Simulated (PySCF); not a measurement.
H3AlFNO (SMILES [NH2][Al]([OH])[F]), singlet, at a GFN2-xTB geometry (such geometries of metal compounds can be far from the true shape).

PySCF was given this input:
```python
from pyscf import gto, scf, dft, solvent

mol = gto.M(
    atom='''
Al    0.028725   -0.017260    0.018722
F     1.605348   -0.142551   -0.464163
O    -0.443539   -0.675722    1.442241
H    -0.454704   -1.125209    2.273215
N    -1.119673    0.832230   -1.022781
H    -2.095575    0.957437   -0.811446
H    -0.885255    1.255274   -1.906145
''',
    basis='6-31g*',
    charge=0,
    spin=0,
    verbose=3,
)

mf = dft.RKS(mol)
mf.xc = 'pbe0'
mf = mf.PCM()
mf.with_solvent.method = 'IEF-PCM'
mf.with_solvent.eps = 8.93
mf.with_solvent.vdw_scale = 1.0
mf.kernel()
```

**Question.** Give the number of basis functions at the level PBE0/6-31G*, IEF-PCM(dichloromethane) (PySCF).

**Answer.** 66

**Question.** Give the dipole moment at the level PBE0/6-31G*, IEF-PCM(dichloromethane).

**Answer.** 2.25 D

**Question.** Roughly what does it cost on one core?

**Answer.** very roughly 18 core-seconds.
